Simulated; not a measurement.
Values are calculated unless marked as measured or tabulated.
Species: the protactinium ion Pa2+. Configuration: [Hg] 5f2 6p5 6d1 7s1 (not the ground configuration).

Code: a radial shooting solver on a logarithmic mesh with Libxc functionals. Model: Dirac Kohn-Sham, LDA (Slater exchange, Perdew-Wang correlation), spin-unpolarised, spherical densities, finite nucleus; open shells fill j = l - 1/2 first; Fermi nuclear charge, rms radius 5.6995 fm.

Energy parts (eV):
| part | energy |
|---|---|
| total | -742090.40 |
| kinetic | 902086.83 |
| electron-nucleus | -1907964.58 |
| Hartree | 276155.16 |
| exchange-correlation | -12367.81 |

Orbitals (lengths in bohr, moments of r in powers of bohr; <r^-3> diverges for s and p1/2; r(max) is where P^2 peaks; r(90%) holds 90 % of the orbital's charge):
| orbital | occ. | eigenvalue (eV) | r(90%) | <r^-3> | r(max) | <r^4> |
|---|---|---|---|---|---|---|
| 1s1/2 | 2 | -112562.6 | 0.0257 | - | 0.008297 | 2.085e-07 |
| 2s1/2 | 2 | -20951.99 | 0.0909 | - | 0.04942 | 0.00002844 |
| 2p1/2 | 2 | -20222.41 | 0.0788 | - | 0.03533 | 0.00001627 |
| 2p3/2 | 4 | -16601.17 | 0.0922 | 33930 | 0.04414 | 0.00003019 |
| 3s1/2 | 2 | -5280.397 | 0.221 | - | 0.1394 | 0.001013 |
| 3p1/2 | 2 | -4943.380 | 0.213 | - | 0.1290 | 0.0008585 |
| 3p3/2 | 4 | -4111.673 | 0.238 | 8373 | 0.1466 | 0.001347 |
| 3d3/2 | 4 | -3566.006 | 0.213 | 1489 | 0.1127 | 0.0008552 |
| 3d5/2 | 6 | -3396.085 | 0.220 | 1153 | 0.1174 | 0.0009736 |
| 4s1/2 | 2 | -1346.348 | 0.467 | - | 0.3104 | 0.02072 |
| 4p1/2 | 2 | -1194.178 | 0.471 | - | 0.3063 | 0.02112 |
| 4p3/2 | 4 | -978.3235 | 0.521 | 2194 | 0.3406 | 0.03194 |
| 4d3/2 | 4 | -732.6162 | 0.531 | 365.0 | 0.3285 | 0.03378 |
| 4d5/2 | 6 | -692.7732 | 0.546 | 275.1 | 0.3384 | 0.03791 |
| 4f5/2 | 6 | -369.8204 | 0.559 | 67.28 | 0.2884 | 0.04151 |
| 4f7/2 | 8 | -359.5482 | 0.567 | 63.05 | 0.2927 | 0.04391 |
| 5s1/2 | 2 | -309.4226 | 0.965 | - | 0.6472 | 0.3818 |
| 5p1/2 | 2 | -250.6319 | 1.01 | - | 0.6665 | 0.4620 |
| 5p3/2 | 4 | -200.0685 | 1.13 | 511.6 | 0.7389 | 0.7071 |
| 5d3/2 | 4 | -113.6276 | 1.30 | 69.50 | 0.8027 | 1.235 |
| 5d5/2 | 6 | -106.1767 | 1.34 | 51.63 | 0.8270 | 1.403 |
| 5f5/2 | 2 | -18.7767 | 2.37 | 5.300 | 1.098 | 14.45 |
| 5f7/2 | 0 | -18.0140 | 2.43 | 4.841 | 1.119 | 16.10 |
| 6s1/2 | 2 | -61.7492 | 2.13 | - | 1.382 | 9.009 |
| 6p1/2 | 2 | -44.6449 | 2.39 | - | 1.507 | 14.33 |
| 6p3/2 | 3 | -36.0400 | 2.71 | 84.68 | 1.695 | 23.47 |
| 6d3/2 | 1 | -16.5536 | 3.90 | 6.900 | 2.239 | 97.70 |
| 6d5/2 | 0 | -15.8240 | 4.03 | 5.047 | 2.323 | 112.0 |
| 6f5/2 | 0 | -4.9382 | 8.76 | 0.2887 | 5.204 | 2480 |
| 6f7/2 | 0 | -4.8957 | 8.84 | 0.2811 | 5.264 | 2575 |
| 7s1/2 | 1 | -16.2344 | 4.89 | - | 3.187 | 248.2 |
| 7p1/2 | 0 | -12.2018 | 5.68 | - | 3.690 | 452.7 |
| 7p3/2 | 0 | -10.7468 | 6.24 | 15.05 | 4.107 | 662.3 |
| 7d3/2 | 0 | -6.0460 | 8.85 | 1.512 | 5.812 | 2658 |
| 7d5/2 | 0 | -5.8827 | 9.07 | 1.151 | 5.966 | 2923 |

The highest occupied level is 7s1/2 at -16.234 eV. The configuration is held as typed, so some empty levels lie below it. The electron density at the nucleus is 5.698e+06 e/bohr^3. The density falls to 0.001 e/bohr^3 at r = 4.56 bohr. Summed over all electrons, <r^2> = 69.37 bohr^2, which gives a Langevin (diamagnetic) susceptibility term of -54.9 x 10^-6 cm^3/mol.

Cost: the run behind this needed 0.23 s on one thread (processor not recorded).
